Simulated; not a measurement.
The gradient vanishes at this geometry of [HSiO]+ (linear, H bonded to Si).

```xyz
3

O      1.4859    -0.0511     0.0214
Si    -0.0026     0.0001     0.0000
H     -1.4833     0.0510    -0.0213
```
Charge +1, spin multiplicity 1.

Minimum or saddle, according to B3LYP (VWN5)/def2-TZVP, unrestricted?

Minimum. Modes (cm⁻¹): 435, 435, 1308, 2220. No other multiplicity that converged ends lower. At this point <S²> = 0.00.
